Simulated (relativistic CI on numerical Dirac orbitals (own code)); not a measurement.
# Sensitivity of the levels of Th²³⁺ to α and to the nuclear radius

Method of calculation: Dirac-Coulomb-Breit CI, KLI orbitals optimised for each configuration, derivatives by finite differences, unscaled Slater integrals, QED left out (own radial code, finite nucleus).

CI space (outside the closed core [Kr] 4d10): 4f¹⁴5s²5p⁵, 4f¹⁴5s5p⁶, 4f¹⁴5s²5p⁴5d, 4f¹⁴5s5p⁵5d, 4f¹⁴5s²5p⁴5f, 4f¹³5s²5p⁶. Double excitations out of closed p, d and f shells are left out; levels of such configurations are missing from the list, as are those of other unlisted configurations, and high levels can miss mixing partners.

With x = (α/α₀)² − 1 an excitation energy changes as ω = ω₀ + qx; K = 2q/ω₀ is the relative enhancement. Terms are leading LS components, so labels can repeat. The field-shift factor is F = δν/δ⟨r²⟩ for the transition from the lowest level.

Lowest level 4f¹⁴5s²5p⁵ ²P°3/2.

```
             Level  ω₀ (cm⁻¹)  q (cm⁻¹)       K  F (GHz/fm²)
 4f¹⁴5s²5p⁵ ²P°1/2     450728    623700    2.77         -265
4f¹⁴5s²5p⁴5d ⁴D3/2     747253     31030  0.0831         35.2
4f¹⁴5s²5p⁴5d ⁴D5/2     757416     38220   0.101         35.2
4f¹⁴5s²5p⁴5d ⁴P1/2     758303     50770   0.134        -32.2
4f¹⁴5s²5p⁴5d ⁴F7/2     771156     33040  0.0857         35.9
4f¹⁴5s²5p⁴5d ²D3/2     810814     37630  0.0928         35.9
4f¹⁴5s²5p⁴5d ²F7/2     830135    109200   0.263           42
4f¹⁴5s²5p⁴5d ⁴F9/2     834841    108600    0.26         43.4
4f¹⁴5s²5p⁴5d ²P1/2     836826    200100   0.478         -315
4f¹⁴5s²5p⁴5d ²D5/2     897976    112400    0.25         43.2
4f¹⁴5s²5p⁴5d ²D3/2     924593    127400   0.276         33.1
4f¹⁴5s²5p⁴5d ²D5/2     942718    136300   0.289         27.9
   4f¹⁴5s5p⁶ ²S1/2    1011348    632800    1.25        -1790
4f¹⁴5s²5p⁴5d ⁴D1/2    1175504    657800    1.12         -233
4f¹⁴5s²5p⁴5d ⁴D3/2    1198445    659800     1.1         -228
4f¹⁴5s²5p⁴5d ⁴F5/2    1219804    653400    1.07         -227
4f¹⁴5s²5p⁴5d ²G7/2    1225863    655300    1.07         -228
4f¹⁴5s²5p⁴5d ⁴D7/2    1269324    735400    1.16         -222
4f¹⁴5s²5p⁴5d ²P3/2    1287977    730600    1.13         -221
4f¹⁴5s²5p⁴5d ²F5/2    1298109    734900    1.13         -221
4f¹⁴5s²5p⁴5d ²G9/2    1299960    733700    1.13         -220
4f¹⁴5s²5p⁴5d ²D5/2    1308346    657600    1.01         -210
4f¹⁴5s²5p⁴5d ²P3/2    1308665    639300   0.977         -212
```

At this charge energies of transitions that change n are usually good to better than 1 %, and those within a shell (Δn = 0) to a few per cent.
